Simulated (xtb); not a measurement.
F3Lu, charge +1, doublet, at a GFN2-xTB geometry (such geometries of metal compounds can be far from the true shape) (the multiplicity is a formal guess), atoms displaced at random by about 0.06 Å a coordinate; GFN2-xTB in xtb 6.7.1.

A correct input:

The xtb input:
```
$ xtb mol.xyz --gfn 2 --chrg 1 --uhf 1 --opt --json

# file mol.xyz
4

Lu    -0.04595053     0.02970541     0.05250915
F     -1.71153638    -0.95634009     0.10724752
F     -0.03927773     1.89691110    -0.77798674
F      1.65770773    -0.77511329     0.68397358
```

It converges to -14.75706 Eh.

Edit:
```diff
-$ xtb mol.xyz --gfn 2 --chrg 1 --uhf 1 --opt --json
+$ xtb mol.xyz --gfn 2 --chrg 1 --uhf 1 --opt --charge=0 --json
```

Task: What does the program do after this edit?

Result: An option is misspelt. The program ignores the option; the run is otherwise unchanged.

Edit:
```diff
-$ xtb mol.xyz --gfn 2 --chrg 1 --uhf 1 --opt --json
+$ xtb mol.xyz --gfn 3 --chrg 1 --uhf 1 --opt --json
```

Task: What does the program do after this edit?

Result: --gfn 3 names no method. The program accepts it and gives the same energy as the correct input, -14.75706 Eh, so here the slip does no harm.

Edit:
```diff
-$ xtb mol.xyz --gfn 2 --chrg 1 --uhf 1 --opt --json
+$ xtb mol.xyz --gfn 2 --chrg 1 --uhf 1 --opt --alpb dmos --json
```

Task: What happens when this is run?

Result: The solvent name is misspelt. The program stops before any SCF cycle: `-1- solv_model_loadInternalParam: solvent: 'dmos' is not parametrized`.
